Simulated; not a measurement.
Results of a calculation; reference values are marked as such.
Species: U3+. Configuration: [Xe] 4f14 5d10 5f3 6s1.5 6p6 6f0.5 (fractional occupations, a model configuration). Code: a radial shooting solver on a logarithmic mesh with Libxc functionals. Model: scalar-relativistic Kohn-Sham, BLYP, spin-polarised, spherical densities, point nucleus; open shells are filled with parallel spins first (spin-orbit coupling, left out, can overturn this in heavy ions).

Normalised radial functions P(r) = r R(r), r in bohr:

r,5f up
0.002364,0.0000
0.003281,0.0000
0.004519,0.0000
0.006273,0.0000
0.008708,0.0001
0.01199,0.0002
0.01665,0.0007
0.02311,0.0023
0.03182,0.0066
0.04418,0.0186
0.06133,0.0479
0.08446,0.1083
0.1172,0.2161
0.1628,0.3545
0.2241,0.4424
0.3111,0.3558
0.4319,0.0194
0.5948,-0.4474
0.8257,-0.8204
1.146,-0.8999
1.579,-0.7232
2.191,-0.4345
3.042,-0.1886
4.189,-0.0552
5.815,-0.0085
8.073,-0.0005
11.12,0.0000
15.43,0.0000

5f up: eigenvalue -29.959 eV, 1 radial node at r = 0.438 bohr, <r> = 1.37 bohr, 90 % of the charge inside 2.17 bohr.

The run behind this needed 0.37 s (wall time) on one thread (processor not recorded).
